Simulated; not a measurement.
Isoelectronic series with 54 electrons, each ion in its NIST ground configuration. Method: scalar-relativistic Kohn-Sham, BLYP, spin-unpolarised, spherical densities, finite nucleus; Fermi nuclear charge, rms radius of each element as measured or else 0.836 A^(1/3) + 0.57 fm; computed with a radial shooting solver on a logarithmic mesh with Libxc functionals. Total energies (hartree) and orbital eigenvalues (eV):

ion	configuration	E (hartree)	4d	4p
Xe	[Xe]	-7447.71678	-59.1739	-140.9869
Pr5+	[Xe]	-9232.6454	-183.2481	-289.2939
Gd10+	[Kr] 4d10 4f5 5s2 5p1	-11243.0946	-312.0917	-441.9232
Tm15+	[Kr] 4d10 4f8	-13490.8134	-490.4252	-647.8532
W20+	[Kr] 4d10 4f8	-15984.0210	-737.8169	-927.5929
Au25+	[Kr] 4d10 4f8	-18731.2278	-1031.328	-1257.190
Po30+	[Kr] 4d10 4f8	-21745.3467	-1370.136	-1636.366
Ac35+	[Kr] 4d10 4f8	-25042.2754	-1753.992	-2065.573
Pu40+	[Kr] 4d10 4f8	-28640.6195	-2182.917	-2545.657
Es45+	[Kr] 4d10 4f8	-32566.1763	-2657.074	-3077.716

Run times: 10 timed runs behind this took 0.14 to 0.16 s of wall time each (median 0.15 s), on one thread (processor not recorded).
